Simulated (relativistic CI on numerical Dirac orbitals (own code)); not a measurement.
**Bk30+: sensitivity of the levels to the model**

Base calculation: Dirac-Coulomb-Breit CI, KLI orbitals optimised for each configuration, a model potential for QED, unscaled Slater integrals.

CI space (outside the closed core [Kr] 4d10): 4f¹⁴5s²5p⁵, 4f¹⁴5s5p⁶, 4f¹⁴5s²5p⁴5d, 4f¹⁴5s5p⁵5d, 4f¹⁴5s²5p⁴5f, 4f¹⁴5s²5p⁴5g, 4f¹⁴5s5p⁵5f, 4f¹³5s²5p⁶, 4f¹⁴5p⁶5d, 4f¹⁴5s²5p⁴6s, 4f¹⁴5s5p⁴5d², 4f¹⁴5s5p⁵5g, 4f¹⁴5s²5p³5d5f, 4f¹⁴5s²5p⁴6p, 4f¹⁴5p⁶5f, 4f¹³5s²5p⁵5d, 4f¹⁴5p⁶6s, 4f¹⁴5s5p⁴5d6s, 4f¹⁴5s5p⁵6s, 4f¹⁴5s²5p⁴6d, 4f¹⁴5s²5p³5f6s, 4f¹⁴5s5p⁵6p, 4f¹⁴5p⁶5g, 4f¹⁴5s²5p⁴6f, 4f¹⁴5s²5p³5d², 4f¹⁴5s²5p²5d³, 4f¹⁴5s5p³5d³, 4f¹⁴5s²5p²5d²5f, 4f¹⁴5s²5p²5d²5g, 4f¹⁴5s5p³5d²5f, 4f¹⁴5s²5p³6s², 4f¹⁴5s²5p²5d6s², 4f¹⁴5s5p³5d6s², 4f¹⁴5s²5p²5f6s², 4f¹⁴5s²5p²5g6s², 4f¹⁴5s5p³5f6s². Double excitations out of closed p, d and f shells are left out; levels of such configurations are missing from the list, as are those of other unlisted configurations, and high levels can miss mixing partners. These lack a partner that the ground configuration has and come out too high: 4f¹⁴5s²5p⁴6s, 4f¹⁴5s5p⁵5g, 4f¹⁴5s²5p⁴6p, 4f¹³5s²5p⁵5d, 4f¹⁴5s5p⁵6s.

Variants: (1) Breit term removed. Shifts of the energy above 4f¹⁴5s²5p⁵ ²P°3/2, in cm⁻¹, for the lowest level and the first level of each name with at least 55 % of one term (blank where a level changes its place among those of its configuration and J or its character, or is not in the variant):

```tsv
Level	Base	Δ(1)
4f¹⁴5s²5p⁵ ²P°3/2	0	0
4f¹⁴5s²5p⁵ ²P°1/2	772038	+7760
4f¹⁴5s²5p⁴5d ²D3/2	993529	+2122
4f¹⁴5s²5p⁴5d ⁴F9/2	1066362	+4566
4f¹⁴5s5p⁶ ²S1/2	1441482	+2994
4f¹⁴5s²5p⁴5d ⁴D1/2	1663689	+10081
4f¹⁴5s²5p⁴5d ²G7/2	1718516	+10364
4f¹⁴5s²5p⁴5d ²G9/2	1850697	+12667
```

At this charge energies of transitions that change n are usually good to better than 1 %, and those within a shell (Δn = 0) to a few per cent.

Ionisation energy from the two ground configurations alone: base 987.29 eV; Breit term removed 988.259 eV. The NIST ASD value (theoretical) is 1000 eV.

LS names give the leading component of a level, which can be under half, so a name can repeat, a term be missing and a line seem to break the LS rules.

Timing: of two timed runs behind this, the shorter took 19 s of wall time and the longer 20 s, on one thread of Arm Neoverse V2. The hosts were shared with other jobs, which can slow a run.
